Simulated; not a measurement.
Reactions of Cl$_{2}$FH$_{3}$OSi$_{2}$ (`O[SiH](Cl)[SiH](F)Cl`).

Program: an electronic-structure code. Geometries: PBE0-D4/def2-TZVP. ΔE: electronic, gas phase. CBS: MP2 limit from def2 TZ/QZ plus the TZ coupled-cluster correction, frozen cores. This one scheme is used for every species. DFT in def2-TZVPP. B3LYP here is the variant with VWN-RPA as its local correlation; programs differ in this. No spin–orbit coupling; open shells (•) take unrestricted orbitals. One conformer a species, not always the lowest.

| reaction | B2PLYP (kJ/mol) | B3LYP-D4 (kJ/mol) | ωB97X-V (kJ/mol) |
| --- | --- | --- | --- |
| `O[Si@H](Cl)[Si@H](F)Cl` → `O[SiH](Cl)Cl` + `F[SiH]` | 177 | 184 | 196 |
| `O[Si@H](Cl)[Si@H](F)Cl` → `[OH]`• + `F[SiH](Cl)[SiH]Cl`• | 520 | 511 | 529 |
| `O[Si@H](Cl)[Si@H](F)Cl` → `O[Si]Cl` + `F[SiH2]Cl` | 104 | 112 | 128 |
| `O[Si@H](Cl)[Si@H](F)Cl` → `O[SiH](F)[SiH](Cl)Cl` | -5 | -6 | -5 |
| `O[Si@H](Cl)[Si@H](F)Cl` + H–F → `F[Si@H](Cl)[Si@@H](F)Cl` + H₂O | -36 | -34 | -35 |
| `O[Si@H](Cl)[Si@H](F)Cl` + H₂O → `O[Si@H](Cl)[Si@@H](O)F` + HCl | -8 | -7 | -7 |
| `O[Si@H](Cl)[Si@H](F)Cl` + `C[SiH3]` → `C[SiH2][SiH](O)Cl` + `F[SiH2]Cl` | -10 | -7 | -10 |
| `O[Si@H](Cl)[Si@H](F)Cl` + `N[SiH](O)O` → `O[SiH](O)N[SiH](O)Cl` + `F[SiH2]Cl` | -104 | -99 | -101 |
| `O[Si@H](Cl)[Si@H](F)Cl` + HCl → `O[SiH](Cl)[SiH](Cl)Cl` + H–F | 42 | 37 | 38 |
| `O[Si@H](Cl)[Si@H](F)Cl` + H₂ → `O[SiH2][SiH](F)Cl` + HCl | 85 | 89 | 87 |

Q: Give the CCSD(T)/CBS values in the same order. (Best estimate.)

A: Computed: 185, 537, 117, -6, -34, -4, -12, -105, 32, 88 kJ/mol.

Largest T1 diagnostic: 0.015, for `F[SiH]`.

Wall times of runs on species here (2 to 13 atoms): PBE0-D4/def2-TZVPP single point (20 runs), 0.05 to 8.5 s each on 2 to 4 threads, plus one NVIDIA H100 GPU for 2 of the runs; PBE0-D4/def2-TZVP relaxation (20 runs), 0.15 to 81 s each on 2 to 4 threads, plus one NVIDIA H100 GPU for 2 of the runs. They ran on various AMD EPYC and Arm Neoverse processors (where recorded). Some hosts and some GPUs were shared with other jobs. The program was a development build.
